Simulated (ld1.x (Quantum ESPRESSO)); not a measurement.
## Scattering properties, TM potential for astatine (At)

| Property | Result |
| --- | --- |
| Element | astatine |
| Generator | ld1.x (Quantum ESPRESSO) 7.5 |
| Type | norm-conserving Troullier–Martins (Kleinman–Bylander form) |
| Functional | PBE |
| Relativity | non-relativistic |
| Frozen core | [Xe] 4f14 |
| Valence charge | 17 |
| Reference configuration | 5d10 6s2 6p5 |
| Partial waves | 6s (bound): rc 1.45 bohr; 6p (bound): rc 1.75 bohr; 5d (bound): rc 1.10 bohr |
| Local potential | all-electron potential smoothed inside 1.55 bohr (lloc = -2) |
| Core correction | a·sin(br)/r model core, default radius (core density twice the valence density) |

The phase is arctan(r·u′/u) with u = r·R(r), unwrapped; energies in Ry, scanned from -5 to 5 Ry. A pole is an energy at which the radial function vanishes at the test radius. The pseudo phase is shifted by a multiple of π to meet the all-electron one at the reference energy, and phase errors are pseudo minus all-electron; the curves can meet again beyond the range given. Levels narrower than the energy grid can be missing from the lists of poles.

| channel | radius (bohr) | reference energy (Ry) | poles, all-electron | poles, pseudo | unbroken range about the reference energy with phases within 0.05 rad | phase error 1 Ry above the reference energy (rad) |
| --- | --- | --- | --- | --- | --- | --- |
| s | 1.89 | -1.10 | 5.00 | -2.23 | -1.7 to -0.1 | +0.050 |
| p | 1.89 | -0.50 | none | 1.00 | below 0.0 | -0.406 |
| d | 1.89 | -3.28 | -2.71 | -2.71 | below 2.4 | +0.001 |

Note: ghost state, extra bound levels that the all-electron valence spectrum of the same l lacks: s at -31.2 eV. A true bound ghost makes a file unfit for plane-wave use.

Phases in the p channel:

```
E (Ry)  all-electron  pseudo
 -5.00         1.327   1.290
 -4.48         1.306   1.272
 -3.96         1.282   1.249
 -3.44         1.253   1.222
 -2.92         1.217   1.188
 -2.40         1.171   1.145
 -1.88         1.109   1.088
 -1.36         1.021   1.006
 -0.84         0.886   0.882
 -0.32         0.666   0.663
  0.20         0.294   0.176
  0.72        -0.229  -0.959
  1.24        -0.697  -1.980
  1.76        -0.992  -2.784
  2.28        -1.167  -3.493
  2.80        -1.277  -3.919
  3.32        -1.352  -4.154
  3.84        -1.407  -4.295
  4.36        -1.448  -4.388
  4.88        -1.481  -4.454
```

Timing: the run behind this needed 1.3 s of wall time on one thread (processor not recorded).
